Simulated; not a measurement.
Results of a calculation; reference values are marked as such.
The berkelium ion Bk+, 96 electrons, occupied as [Xe] 4f14 5d10 5f9 6s1.5 6p6 7s1 6f0.5 (fractional occupations, a model configuration).

Code: a radial shooting solver on a logarithmic mesh with Libxc functionals. Model: non-relativistic Kohn-Sham, BLYP, spin-unpolarised, spherical densities, point nucleus; relativity is left out, which matters for an element this heavy.

Energy parts (hartree):
| part | energy |
|---|---|
| total | -29104.5577 |
| kinetic | 29099.9262 |
| electron-nucleus | -69024.2900 |
| Hartree | 11295.5138 |
| exchange-correlation | -475.7078 |

Orbitals (lengths in bohr, moments of r in powers of bohr):
orbital	occ.	eigenvalue (hartree)	<r^2>	<r^4>	<r>
1s	2	-4121.414	0.0003243	2.647e-07	0.01558
2s	2	-722.7470	0.004960	0.00004106	0.06509
2p	6	-700.5813	0.003636	0.00002536	0.05485
3s	2	-185.4442	0.02965	0.001299	0.1614
3p	6	-174.4674	0.02697	0.001120	0.1528
3d	10	-153.9478	0.02029	0.0007065	0.1321
4s	2	-48.20319	0.1308	0.02415	0.3411
4p	6	-43.03816	0.1305	0.02454	0.3396
4d	10	-33.37808	0.1277	0.02477	0.3338
4f	14	-19.91188	0.1164	0.02339	0.3166
5s	2	-10.71731	0.5377	0.4037	0.6941
5p	6	-8.64907	0.5817	0.4810	0.7203
5d	10	-4.99730	0.7102	0.7565	0.7913
6s	1.5	-1.72312	2.758	11.01	1.571
6p	6	-1.15732	3.524	18.66	1.770
5f	9	-0.77812	1.487	4.517	1.109
7s	1	-0.34781	17.72	457.1	3.985
6f	0.5	-0.07324	93.56	13890	9.057

The highest occupied level is 6f at -1.993 eV. The electron density at the nucleus is 6.599e+05 e/bohr^3. The density falls to 0.001 e/bohr^3 at r = 4.68 bohr. Summed over all electrons, <r^2> = 119.2 bohr^2, which gives a Langevin (diamagnetic) susceptibility term of -94.4 x 10^-6 cm^3/mol. Virial ratio -V/T = 2.00016.

The run behind this took 0.21 s of wall time on one thread (processor not recorded).
